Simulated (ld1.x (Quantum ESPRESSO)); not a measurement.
PBEsol ultrasoft dataset for hydrogen (H), scalar-relativistic all-electron reference.

* Element: hydrogen (H)
* Generator: ld1.x (Quantum ESPRESSO) 7.5
* Type: ultrasoft
* Functional: PBEsol
* Relativity: scalar-relativistic
* Frozen core: none
* Valence charge: 1
* Reference configuration: 1s1
* Partial waves: 1s (bound): rcut 1.25, rcutus 1.35 bohr; 1s channel at 0.75 Ry: rcut 1.25, rcutus 1.35 bohr; 2p channel at 0.35 Ry: rcut 1.10, rcutus 1.50 bohr; 2p channel at 1.85 Ry: rcut 1.10, rcutus 1.50 bohr
* Local potential: all-electron potential smoothed inside 1.35 bohr (lloc = -1)
* Core correction: none
* Augmentation charge: PSQ, radius 1.25 bohr

All-electron outer shells of the reference configuration (PBEsol, scalar-relativistic, ld1.x):

```
shell  level (eV)  outermost node (bohr)  outermost maximum (bohr)
   1s       -6.33                      –                      1.05
```

**Question.** Does the generator finish with these settings?

**Answer.** Yes, a potential is produced and its reference levels are reproduced.

**Question.** Estimate the cutoffs (Ry, on a coarse ladder) from which the occupation-weighted sum of valence levels, in a spherical-Bessel basis at the reference potential, stays within 10 and 1 mRy of its value at 400 Ry.

**Answer.** 12 Ry and 21 Ry.

**Question.** Does the potential have ghost states?

**Answer.** No extra level below or beside the all-electron valence levels (s, p, d, f tested).

**Question.** Is the overlap operator S = 1 + Σ q|β⟩⟨β| positive definite (Bessel basis up to 400 Ry)?

**Answer.** Yes: its lowest eigenvalue is 0.98 (s channel).

Time and hardware: the run behind this needed 0.35 s (wall time) on one thread (processor not recorded).
